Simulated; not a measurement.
All-electron atom: Lr I in [Rn] 5f14 6d1 7s2 (not the ground configuration). Calculated with a radial shooting solver on a logarithmic mesh with Libxc functionals: Dirac Kohn-Sham, PBE, spin-unpolarised, spherical densities, point nucleus; open shells are shared between the two j in proportion to 2j + 1.

Radial electron density D(r) = 4 pi r^2 rho(r):

| r (bohr) | D(r) (e/bohr) |
|---|---|
| 0.001296 | 59.62 |
| 0.001521 | 70.22 |
| 0.001785 | 82.04 |
| 0.002095 | 94.95 |
| 0.002478 | 109.4 |
| 0.002908 | 123.5 |
| 0.003413 | 137.3 |
| 0.004037 | 150.7 |
| 0.004738 | 161.3 |
| 0.00556 | 168.9 |
| 0.006524 | 172.6 |
| 0.007718 | 171.8 |
| 0.009057 | 167.0 |
| 0.01063 | 159.7 |
| 0.01247 | 152.4 |
| 0.01475 | 147.9 |
| 0.01731 | 150.0 |
| 0.02032 | 159.7 |
| 0.02384 | 175.5 |
| 0.02821 | 193.2 |
| 0.0331 | 203.8 |
| 0.03884 | 202.7 |
| 0.04595 | 189.4 |
| 0.05392 | 173.8 |
| 0.06328 | 167.6 |
| 0.07426 | 177.5 |
| 0.08784 | 196.7 |
| 0.1031 | 204.2 |
| 0.121 | 188.1 |
| 0.142 | 157.2 |
| 0.1679 | 136.1 |
| 0.1971 | 140.9 |
| 0.2313 | 153.9 |
| 0.2736 | 146.6 |
| 0.321 | 113.9 |
| 0.3767 | 78.08 |
| 0.4421 | 59.61 |
| 0.523 | 57.04 |
| 0.6137 | 55.75 |
| 0.7202 | 48.21 |
| 0.8452 | 37.41 |
| 0.9998 | 27.30 |
| 1.173 | 19.81 |
| 1.377 | 13.71 |
| 1.616 | 8.753 |
| 1.911 | 5.040 |
| 2.243 | 2.929 |
| 2.632 | 1.828 |
| 3.114 | 1.235 |
| 3.654 | 0.8646 |
| 4.288 | 0.5574 |
| 5.032 | 0.3128 |
| 5.952 | 0.1447 |
| 6.985 | 0.05989 |
| 8.197 | 0.02186 |
| 9.619 | 0.007201 |
| 11.38 | 0.002039 |
| 13.35 | 0.0005466 |

D(r) has 5 maxima, at r = 0.00690, 0.0353, 0.101, 0.243, 0.549 bohr, and minima at 0.0152, 0.0623, 0.175, 0.502 bohr, inside which lie 2.14, 10.72, 30.24, 64.18 electrons.

Time and hardware: the calculation behind this took 0.28 s on one thread (processor not recorded).
